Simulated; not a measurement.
Computed with an electronic-structure code on PBE0-D4/def2-TZVP structures; ΔE is electronic, products minus reactants. CCSD(T)/CBS adds triple-zeta CCSD(T) − MP2 to the extrapolated MP2 energy (def2 sets, frozen cores). This one scheme is used for every species. DFT in def2-TZVPP. B3LYP here is the variant with VWN-RPA as its local correlation; programs differ in this. Each species was taken in one conformer, which may not be the lowest.

`C[SiH2][SiH](F)F` + `OC(F)(F)F` → `C[SiH2]OC(F)(F)F` + `F[SiH2]F`  (cleavage of the Si–Si bond)

| level | ΔE (kcal/mol) | difference from CCSD(T)/CBS |
| --- | --- | --- |
| PBE0-D4 | -20.9 | 5.0 |
| B3LYP-D4 | -24.9 | 1.0 |
| r2SCAN0-D4 | -24.8 | 1.1 |
| BHLYP-D4 | -27.3 | -1.4 |
| CAM-B3LYP-D4 | -26.7 | -0.8 |
| ωB97X-V | -24.9 | 1.0 |
| PBE0 | -21.0 | 4.9 |
| B3LYP | -25.0 | 0.9 |
| CAM-B3LYP | -26.7 | -0.8 |
| HF/def2-SVP | -27.5 | -1.6 |
| MP2/def2-SVP | -25.8 | 0.1 |
| CCSD/def2-SVP | -24.6 | 1.3 |
| SCS-MP2/def2-TZVPP | -28.5 | -2.6 |
| HF/def2-QZVPP | -31.0 | -5.1 |
| MP2/def2-QZVPP | -28.1 | -2.2 |
| MP2/CBS(def2) | -27.9 | -2.0 |
| CCSD(T)/CBS | -25.9 | 0 |

Largest T1 diagnostic among the species: 0.012.

From BLYP to BHLYP (50 % exact exchange), in def2-TZVPP and without D4, ΔE moves by −4.2 kcal/mol. At CCSD(T), def2-SVP lies +1.7 kcal/mol from the extrapolated value and def2-TZVPP +0.0 kcal/mol. In def2-TZVPP, CCSD(T) changes the Hartree–Fock value by +4.5 kcal/mol (the triples alone add +0.6 kcal/mol) and MP2 changes it by +2.6 kcal/mol.

CCSD(T)/CBS has its own doubt, a few kJ/mol and more with outer-core shells, so smaller differences from it don't rank the levels.

Wall-clock times of runs on species here (5 to 12 atoms): PBE0-D4/def2-TZVPP single point (4 runs), 0.6 to 9.5 s each on 2 to 4 threads, plus one NVIDIA H100 GPU for one of the runs; PBE0-D4/def2-TZVP vibrational analysis (3 runs), 4.1 to 64 s each on 2 to 4 threads. They ran on AMD EPYC 9R45 or Arm Neoverse V2 (where recorded). Some hosts and some GPUs were shared with other jobs. The program was a development build.
